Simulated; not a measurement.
The aim was a calculation of C3H3N2, doublet, geometry from GFN2-xTB with R2SCAN/def2-SVP.

Here is a job for the program.
Input:
```yaml
crystal:
  periodic: [false, false, false]
  atoms:
    - {symbol: C, position_ang: [0.27236014, -1.00195734, 0.56516932]}
    - {symbol: C, position_ang: [1.19099687, -0.19044326, -0.01759859]}
    - {symbol: N, position_ang: [0.51940717, 0.85249222, -0.56329251]}
    - {symbol: C, position_ang: [-0.75970702, 0.68408123, -0.32290162]}
    - {symbol: N, position_ang: [-0.96357796, -0.45087572, 0.37351811]}
    - {symbol: H, position_ang: [2.25307636, -0.28200407, -0.07977545]}
    - {symbol: H, position_ang: [-1.53106846, 1.35703366, -0.63791490]}
    - {symbol: H, position_ang: [-1.83471236, -0.83642890, 0.69809648]}
basis:
  gaussian:
    orbitals: def2-SVP
hamiltonian:
  xc: r2scan
magnetization: {spin_polarized: true, initial_magnetization: 1}
accuracy: tight
```

What the program printed (banner, timings and long lists left out):

```
Error: YAML parse error: error: line 18 column 1: unknown variant `tight`, expected one of low, medium, high
  --> <input>:18:1
   |
16 |   xc: r2scan
17 | magnetization: {spin_polarized: true, initial_magnetization: 1}
18 | accuracy: tight
   | ^ unknown variant `tight`, expected one of low, medium, high
```

Find the mistake and give the fix.

accuracy has a value that isn't offered. The program stops before any SCF cycle: `Error: YAML parse error: error: line 18 column 1: unknown variant 'tight', expected one of low, medium, high`. Mend: low, medium or high.
```diff
 magnetization: {spin_polarized: true, initial_magnetization: 1}
-accuracy: tight
```
The mended run converges to -225.23096 Eh.
